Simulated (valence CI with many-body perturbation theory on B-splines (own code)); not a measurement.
Rf⁵⁵⁺: one-electron terms

Computed by configuration interaction combined with many-body perturbation theory (CI+MBPT): three valence electrons over a frozen Dirac-Fock core [Kr] 4d10, a basis of 7 s, 7 p, 7 d, 7 f, 4 g, 2 h functions for each j, with the one-electron correlation potential Σ1 (screened to all orders), the two-electron term Σ2, the three-electron term Σ3, Breit, model QED; selected single and double excitations, second order for the rest, scaled by the run's own slope (own B-spline code, finite nucleus).

No measured spectrum was set against this ion. As an estimate, large intervals hold to a few tenths of a per cent, small ones and those within an open d or f shell to about a per cent. The list stops below the first excitations out of the core. The start configuration was taken from a lighter ion of the sequence.

These are the spectroscopic orbitals of the CI (the correlating ones are not listed), shaped by the core and the other valence electrons. h is the expectation value of the core's Dirac-Fock operator, without the valence repulsion; Σ1 is computed up to l = 3 at one energy for each symmetry, that of its lowest orbital but kept below the first core excitation, so for empty shells it is not the orbital's own correlation shift; Breit and QED include the response of the core.

| Orbital | h (hartree) | Σ1 (cm⁻¹) | Breit (cm⁻¹) | QED (cm⁻¹) | ⟨r⟩ (bohr) |
| --- | --- | --- | --- | --- | --- |
| 5s1/2 | -100.89 | -22880 | 22551 | 16573 | 0.4417 |
| 6s1/2 | -64.773 | -7999 | 11050 | 8307 | 0.6887 |
| 7s1/2 | -45.196 | -4033 | 6306 | 4862 | 0.9859 |
| 5p1/2 | -97.278 | -22626 | 34023 | 2859 | 0.4441 |
| 6p1/2 | -62.852 | -8284 | 17490 | 1500 | 0.6932 |
| 7p1/2 | -44.049 | -4209 | 9903 | 883 | 0.9958 |
| 5p3/2 | -88.866 | -15936 | 15513 | 3231 | 0.4888 |
| 6p3/2 | -58.47 | -6663 | 8300 | 1752 | 0.7467 |
| 7p3/2 | -41.462 | -3551 | 5726 | 1050 | 1.059 |
| 5d3/2 | -83.464 | -17386 | 13362 | -661 | 0.4879 |
| 6d3/2 | -55.539 | -7345 | 7358 | -343 | 0.7537 |
| 7d3/2 | -39.696 | -3947 | 4442 | -201 | 1.074 |
| 5d5/2 | -81.859 | -16071 | 8894 | 17.4 | 0.4986 |
| 6d5/2 | -54.677 | -6856 | 4834 | 27.0 | 0.7665 |
| 7d5/2 | -39.176 | -3694 | 2977 | 22.1 | 1.089 |
| 4f5/2 | -125.52 | -34019 | 11402 | -2472 | 0.2473 |
| 5f5/2 | -75.704 | -17603 | 5287 | -844 | 0.4837 |
| 4f7/2 | -124.35 | -32410 | 4219 | -1609 | 0.2510 |
| 5f7/2 | -75.219 | -16847 | 2276 | -511 | 0.4877 |
| 5g7/2 | -69.863 |  | 242 | -377 | 0.4538 |
| 5g9/2 | -69.706 |  | -914 | -240 | 0.4558 |

Among the shells of the start configuration 4f3, Σ1 is largest in size for 4f5/2, where it is 0.12 % of h.

Lowest root of each symmetry, sizes in configuration state functions:

```tsv
J	Parity	Roots	Reference	Variational	Second order	Change by selected CI (cm⁻¹)	Change by second order (cm⁻¹)
1/2	even	1	65	2193	3261	-5586	-1
3/2	even	1	110	3530	6275	-3291	-2
5/2	even	1	134	4121	6097	-3467	-2
7/2	even	2	136	4970	2814	-2540	-1
9/2	even	1	125	3846	3284	-2753	-1
1/2	odd	3	63	2831	2623	-4779	0
3/2	odd	7	110	5168	4642	-4291	0
5/2	odd	8	130	6460	5939	-5122	0
7/2	odd	8	132	6665	9071	-3502	0
9/2	odd	8	117	6150	974	-2721	0
11/2	odd	6	91	5072	2096	-2305	0
13/2	odd	4	56	3860	2659	-2886	0
15/2	odd	3	29	2255	288	-3063	0
17/2	odd	1	8	1204	300	-3278	0
```

Timing: the calculation behind this needed 54 s of wall time on one thread of Intel Xeon at 2.3 GHz. The host was shared with other jobs, which can slow a run.
